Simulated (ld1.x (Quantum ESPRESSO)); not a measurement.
Pseudopotential generation for lanthanum: RRKJ, PBE, scalar-relativistic.

* Element: lanthanum (La)
* Generator: ld1.x (Quantum ESPRESSO) 7.5
* Type: norm-conserving RRKJ (Kleinman–Bylander form)
* Functional: PBE
* Relativity: scalar-relativistic
* Frozen core: [Kr] 4d10 5s2
* Valence charge: 9
* Reference configuration: 4f0 5p6 5d1 6s1.75 6p0.25
* Partial waves: 6s (bound): rc 3.05 bohr; 5p (bound): rc 3.10 bohr; 4f (bound, empty): rc 1.80 bohr; 5d (bound): rc 3.55 bohr
* Local potential: the d channel
* Core correction: Bessel-smoothed model core inside 1.45 bohr
* rho0: 0.02

Occupied shells without a wave of their own: 6p. They enter only through the test configuration that unscreens the potential, and ld1.x also counts them in the model core charge.

**Question.** Does the generator finish with these settings?

**Answer.** No. ld1.x (Quantum ESPRESSO) 7.5 stopped with "compute_chi: n is too large": the Bessel-function wave could not be built (negative determinant in compute_phi), and the routine for χ then failed on it.

The run behind this lasted 0.14 s of wall time on one thread (processor not recorded).
